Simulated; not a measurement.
A set of 12 reactions (ligand exchange), with CCSD(T)/CBS values in kJ/mol:

```tsv
reaction	ΔE
`O[SiH]([SiH3])Cl` + `O[SiH](O)O` → `O[SiH](O)O[SiH](O)Cl` + SiH₄	-144.1
`[CH3][Al]([OH])[F]` + CH₃OH → `C[O][Al]([CH3])[OH]` + H–F	55.5
`[NH2][SnH]([OH])[SiH2]F` + HCl → `[OH][SnH]([Cl])[SiH2]F` + NH₃	-99.8
`C=NC[O][SbH2]` + H₂S → `[SH][SbH2]` + `C=NCO`	-41.1
`O=C=C([SiH3])[SiH3]` + `BNC=C` → `BN([SiH3])C=C` + `O=C=C[SiH3]`	5.3
`C[O][Ga]([Cl])[Cl]` + HI → `[Cl][Ga]([Cl])[I]` + CH₃OH	-73.6
`[GaH2][CH2][GeH3]` + `O[Si](F)(Cl)Cl` → `F[Si](Cl)(Cl)[O][GeH3]` + `[CH3][GaH2]`	-46.6
`[CH3][AlH][SiH2]Cl` + H₂Se → `[CH3][AlH][SiH2][SeH]` + HCl	26.3
`S=CBS` + `[AlH2][SH]` → `[AlH2][S]BS` + `C=S`	-40.2
`N[SiH2]SS` + `BNC` → `BN(C)[SiH2]N` + `SS`	23.8
`CSB(F)Cl` + `CCO` → `CCOB(F)Cl` + CH₃SH	-68.5
`O=C=[N][In]([F])[F]` + CH₃SH → `C[S][In]([F])[F]` + `N=C=O`	-39.3
```

Gas-phase electronic energies from the program, PBE0-D4/def2-TZVP geometries. CCSD(T)/CBS is the MP2 limit (def2-TZVPP, def2-QZVPP) plus CCSD(T) − MP2 in def2-TZVPP, frozen cores. This one scheme is used for every species. DFT in def2-TZVPP. B3LYP here is the variant with VWN-RPA as its local correlation; programs differ in this. def2 core potentials past Kr. For Ga, Ge, I, In, Sb, Se, Sn outer-core shells are correlated without core-valence functions, which leaves a few kJ/mol of doubt a bond. Scalar relativity is left out up to krypton. Each species was taken in one conformer, which may not be the lowest.

Problem. Give the mean, mean absolute and largest difference (level minus CCSD(T)/CBS, kJ/mol) for: B3LYP-D4, ωB97X-V, ωB97M-V, r2SCAN, PBE0, B3LYP, HF/def2-TZVPP, MP2/def2-TZVPP, SCS-MP2/def2-TZVPP, MP2/def2-QZVPP, SCS-MP2/def2-QZVPP, HF/CBS(def2), MP2/CBS(def2), CCSD/CBS(def2). (Estimate.)

Solution. Computed: 
```
             level  mean  mean absolute  largest
          B3LYP-D4  -1.1            3.5    -10.1
           ωB97X-V   0.6            2.7     -8.0
           ωB97M-V  -0.7            2.5      5.4
            r2SCAN   0.8            4.5    -10.4
              PBE0   1.3            7.1     19.2
             B3LYP   0.5            5.2     -8.3
     HF/def2-TZVPP  -5.0           12.0    -23.7
    MP2/def2-TZVPP  -0.4            2.1     -7.0
SCS-MP2/def2-TZVPP  -0.2            3.8     -8.8
    MP2/def2-QZVPP  -0.9            1.6     -6.9
SCS-MP2/def2-QZVPP  -0.6            2.9     -8.6
      HF/CBS(def2)  -5.2           12.7    -26.3
     MP2/CBS(def2)  -1.1            2.7     -6.5
    CCSD/CBS(def2)  -0.7            1.7     -3.3
```

The largest T1 diagnostic in the set is 0.018, for `N=C=O` (customary mark 0.02).

CCSD(T)/CBS is a level of theory with its own doubt, and the functionals carry their triple-zeta basis error, so these figures describe this set and don't rank the functionals.

Wall times of runs on species here (2 to 14 atoms): PBE0-D4/def2-TZVPP single point (45 runs), 0.15 to 9.6 s each on 2 to 4 threads, plus one NVIDIA H100 GPU for 3 of the runs; wB97X-V/def2-TZVPP single point (45 runs), 0.4 to 22 s each on 2 to 4 threads, plus one NVIDIA H100 GPU for 3 of the runs; MP2/def2-QZVPP single point (30 runs), 2.9 to 59 s each on 2 to 4 threads, plus one NVIDIA H100 GPU for 3 of the runs; PBE0-D4/def2-TZVP vibrational analysis (38 runs), 1.2 s to 5.8 min each on 2 to 4 threads, plus one NVIDIA H100 GPU for 2 of the runs. They ran on various AMD EPYC, Arm Neoverse and Intel Xeon processors (where recorded). Some hosts and some GPUs were shared with other jobs. The program was a development build.
